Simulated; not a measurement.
Species: Md LIX. Configuration: [Kr] 4d7. Method: non-relativistic Kohn-Sham, LB94 model potential, spin-polarised, spherical densities, point nucleus; open shells are filled with parallel spins first (spin-orbit coupling, left out, can overturn this in heavy ions); relativity is left out, which matters for an element this heavy; computed with a radial shooting solver on a logarithmic mesh with Libxc functionals.

Radial electron density D(r) = 4 pi r^2 rho(r):

```
   r/bohr * D(r) (the largest magnitude, 190, reaches the edge; | marks zero)
 0.000803 |*
0.0009054 | *
 0.001021 | *
 0.001151 |  *
 0.001287 |  *
 0.001452 |   *
 0.001637 |    *
 0.001845 |     *
 0.002081 |       *
 0.002346 |        *
 0.002645 |          *
 0.002982 |            *
 0.003362 |               *
 0.003791 |                 *
 0.004274 |                    *
 0.004819 |                       *
 0.005434 |                          *
 0.006127 |                             *
 0.006908 |                               *
 0.007788 |                                  *
 0.008711 |                                   *
 0.009822 |                                     *
  0.01107 |                                     *
  0.01249 |                                     *
  0.01408 |                                    *
  0.01587 |                                   *
   0.0179 |                                   *
  0.02018 |                                   *
  0.02275 |                                    *
  0.02565 |                                       *
  0.02892 |                                          *
  0.03261 |                                               *
  0.03677 |                                                   *
  0.04146 |                                                     *
  0.04674 |                                                      *
   0.0527 |                                                     *
  0.05895 |                                                  *
  0.06646 |                                               *
  0.07494 |                                              *
  0.08449 |                                              *
  0.09526 |                                                *
   0.1074 |                                                  *
   0.1211 |                                                *
   0.1365 |                                           *
    0.154 |                                  *
   0.1736 |                          *
   0.1957 |                     *
   0.2207 |                    *
   0.2488 |                      *
   0.2805 |                      *
   0.3163 |                  *
   0.3566 |             *
   0.3989 |        *
   0.4497 |   *
   0.5071 |*
   0.5717 *
   0.6446 *
   0.7268 *
   0.8195 *
   0.9239 *
```

D(r) has 4 maxima, at r = 0.0113, 0.0456, 0.109, 0.265 bohr, and minima at 0.0188, 0.0768, 0.214 bohr, inside which lie 1.88, 11.61, 29.40 electrons.

The calculation behind this needed 0.17 s of wall time on one thread (processor not recorded).
